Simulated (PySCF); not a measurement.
All runs: PySCF with density fitting, gas phase, non-relativistic, closed shells, each molecule at its own PBE0-D3(BJ)/def2-SVP geometry. Shieldings use GIAOs. BLYP: no exact exchange; BP86: no exact exchange.

HOMO energy (eV):

```json
{"molecule": "CC=C=C=CC", "BLYP/pcSseg-1": "-5.23", "BP86/pcSseg-1": "-5.51"}
{"molecule": "C=CC(C)C=C", "BLYP/pcSseg-1": "-6.03", "BP86/pcSseg-1": "-6.30"}
{"molecule": "F[C@H]1CC[SiH2][SiH2]1", "BLYP/pcSseg-1": "-6.28", "BP86/pcSseg-1": "-6.53"}
{"molecule": "C1=CCCC=C1", "BLYP/pcSseg-1": "-4.99", "BP86/pcSseg-1": "?"}
{"molecule": "C=C1CCCC1", "BLYP/pcSseg-1": "-5.57", "BP86/pcSseg-1": "-5.83"}
{"molecule": "C=CCC1=CC1", "BLYP/pcSseg-1": "-5.60", "BP86/pcSseg-1": "-5.84"}
{"molecule": "C1=CCCCC1", "BLYP/pcSseg-1": "-5.59", "BP86/pcSseg-1": "-5.83"}
{"molecule": "C=C1CC(C)C1", "BLYP/pcSseg-1": "-5.70", "BP86/pcSseg-1": "-5.95"}
```

Task: What should BP86/pcSseg-1 give for `C1=CCCC=C1`?

Result: The functional change moves the other 7 molecules by -0.26 eV on average (standard deviation 0.02), which puts `C1=CCCC=C1` at -4.99 − 0.26 = -5.25 eV. A straight line through the pairs, y = 0.990x − 0.31, gives -5.25 eV. The run gave -5.25 eV: the mean change misses by 0.00, the line by 0.00 eV.

Task: Which of the two rules would one have trusted beforehand?

Result: Leaving out each listed molecule in turn and predicting it from the rest, the mean change misses by 0.014 eV on average and the line by 0.016; so neither has a clear lead.

Task: How even is the effect, and which conclusions about the order would change?

Result: Among the 7 molecules with both values given it runs from -0.28 eV for `CC=C=C=CC` to -0.24 eV for `C=CCC1=CC1`; `C1=CCCC=C1` moves by -0.26 eV, inside this range. The change is of one sign for all of them. No pair among the 7 changes order.

The figures describe these molecules alone; neither level is taken as the truth.

Wall time of the runs with 14 to 16 atoms in the input: BP86/pcSseg-1 NMR shielding (7 runs), 13 to 26 s each; BLYP/pcSseg-1 NMR shielding (8 runs), 14 to 27 s each. They ran on one thread (processor not recorded). The times give a sense of scale, and aren't a controlled comparison.
